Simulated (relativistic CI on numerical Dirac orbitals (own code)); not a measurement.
**Hyperfine structure of Pa3+, mass number 231**

Computed by Dirac-Coulomb-Breit CI, separate exchange-only KLI orbitals for each configuration, model QED (radiative potential, 1s self-energy scaled to tabulated hydrogen-like ionisation energies), valence Slater integrals scaled by 0.85, P86 correlation energy added to each configuration (own radial code, finite nucleus).

Configurations in the expansion (outside the closed core [Xe] 4f14 5d10 6s2): 5f2.6p6, 5f.6p6.6d, 6p6.6d2, 5f.6p6.7s, 6p6.6d.7s, 5f.6p6.7p, 6p6.7s2, 5f.6p6.5g, 6p6.6d.7p, 5f2.6p5.6d, 5f.6p6.8s, 5f.6p6.7d, 6p6.6d.6f, 6p6.7s.7p, 5f.6p6.6f, 5f.6p6.8p. Levels of other configurations are missing.

Nuclear spin I = 3/2, μ = 1.99 μN, Q = -1.72 b (tables of Stone and Pyykkö). The electronic factors are computed for point nuclear moments, without core polarisation; leaving it out makes A of s and p electrons in near-neutral atoms 20 to 40 % too small, and it can dominate for d and f shells.

| Level | E (cm⁻¹) | A (MHz) | B (MHz) |
| --- | --- | --- | --- |
| 5f2.6p6 3H_4 | 0.0 | 866.4 | -1100 |
| 5f2.6p6 3F_2 | 3907.1 | 850.9 | 396 |
| 5f2.6p6 3H_5 | 4222.8 | 608.9 | -1170 |
| 5f2.6p6 1G_4 | 6828.9 | 584 | -96.8 |
| 5f2.6p6 3F_3 | 7001.5 | 536.6 | 357 |
| 5f2.6p6 3H_6 | 8101.1 | 478.6 | -1310 |
| 5f2.6p6 3F_4 | 11913.6 | 449.9 | 108 |
| 5f.6p6.6d 3H°_4 | 12468.9 | 1060 | -2170 |

Levels with J = 0, under 50 % of one LS term, or S terms without an open s electron are left out. Small factors come from cancelling terms and can be off by tens of per cent or more.

Correlation outside the listed configurations is missing or only estimated: errors of thousands of cm⁻¹ between configurations and terms are usual at this charge. Rates and lifetimes follow the computed energies and can be off by large factors. The fine structure of a lone outer electron comes out too small, for d and f at times inverted, and misplaced configurations move strength between like terms.

(1) Give the hyperfine levels of 5f2.6p6 3H_4 relative to its centre of gravity.

## Answers

(1) With K = F(F + 1) − I(I + 1) − J(J + 1), E = AK/2 + B[¾K(K + 1) − I(I + 1)J(J + 1)]/[2I(2I − 1)J(2J − 1)]: F = 5/2: -7036, F = 7/2: -3250, F = 9/2: 913.2, F = 11/2: 4924 MHz.

LS names give the leading component of a level, which can be under half, so a name can repeat, a term be missing and a line seem to break the LS rules.

The calculation behind this took 2.9 s on one thread (processor not recorded).
